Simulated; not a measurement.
One change: `C[SiH](O)[SiH3]` becomes `C[SiH](O)[SiH2]O`.

PBE0-D4/def2-TZVP geometries, multiplicity 1. Each molecule was computed in one conformer, which needn't be the lowest.

```csv
property,`C[SiH](O)[SiH3]`
LUMO energy (B3LYP/def2-TZVPP) / eV,-0.27
size of the dipole moment (B3LYP/def2-TZVPP) / D,1.87
LUMO energy (PBE/def2-TZVPP) / eV,-0.90
size of the dipole moment (PBE/def2-TZVPP) / D,1.85
LUMO energy (ωB97M-V/def2-TZVPP) / eV,1.61
HOMO energy (B3LYP/def2-TZVPP) / eV,-7.65
```

Question: What does the change do to each property? (Best estimate.)

Answer: Computed: 
| property | `C[SiH](O)[SiH2]O` | shift |
| --- | --- | --- |
| LUMO energy (B3LYP/def2-TZVPP) / eV | -0.82 | -0.55 |
| size of the dipole moment (B3LYP/def2-TZVPP) / D | 1.86 | -0.01 |
| LUMO energy (PBE/def2-TZVPP) / eV | -1.45 | -0.55 |
| size of the dipole moment (PBE/def2-TZVPP) / D | 1.70 | -0.15 |
| LUMO energy (ωB97M-V/def2-TZVPP) / eV | 1.07 | -0.54 |
| HOMO energy (B3LYP/def2-TZVPP) / eV | -7.39 | 0.26 |

With PBE0 the HOMO rises by 0.27 eV and the LUMO falls by 0.56 eV, so the gap narrows by about 0.83 eV. PBE moves the HOMO by 0.33 eV and ωB97M-V by 0.25 eV. Dipoles are sizes alone; their direction can turn.

B3LYP here is the variant with VWN-RPA as its local correlation; programs differ in this.

Positive LUMOs are unbound, so they and the gaps depend on the basis.

Wall times of runs on species here (12 to 13 atoms): PBE0-D4/def2-TZVPP single point (2 runs), 3.1 to 3.9 s each; B97M-V/def2-TZVPP single point, 9 s; wB97M-V/def2-TZVPP single point (2 runs), 12 to 14 s each; PBE0-D4/def2-TZVP relaxation (2 runs), 26 to 71 s each; PBE0-D4/def2-TZVP vibrational analysis, 2.4 min. They ran on 4 threads of Arm Neoverse V2 (where recorded). Some hosts were shared, and the program was a development build.
